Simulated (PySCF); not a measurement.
Excitation energy of Po by level of theory

Po [Xe] 4f14 5d10 6s2 6p4 (3P) → Po [Xe] 4f14 5d10 6s2 6p3 6d1 (5D), as a difference of total energies. Computed with PySCF 2.14 in aug-cc-pVTZ-DK3, with scalar relativity by spin-free X2C-1e. Correlated levels: valence: [Xe] 4f14 5d10 frozen. The calculations carry no spin-orbit coupling.

```json
{"method": "UHF", "excitation energy (cm⁻¹)": "48603"}
{"method": "LDA", "excitation energy (cm⁻¹)": "53914"}
{"method": "PBE", "excitation energy (cm⁻¹)": "51578"}
{"method": "PBE0", "excitation energy (cm⁻¹)": "52288"}
{"method": "r2SCAN", "excitation energy (cm⁻¹)": "52670"}
{"method": "TPSS", "excitation energy (cm⁻¹)": "52231"}
{"method": "B3LYP", "excitation energy (cm⁻¹)": "54156"}
{"method": "MP2 (valence)", "excitation energy (cm⁻¹)": "52088"}
{"method": "SCS-MP2 (valence)", "excitation energy (cm⁻¹)": "53352"}
```

Spin-orbit coupling is strong in these open shells (close to jj coupling). The scalar numbers leave it out and a first-order estimate fails, so it can dominate the gap to the real levels.

The promoted electron is Rydberg-like, and one or two diffuse shells describe it only roughly, which tends to raise the upper state.

In the upper state the promoted electron has a positive orbital energy at LDA, PBE, r2SCAN, TPSS, so the basis confines it.
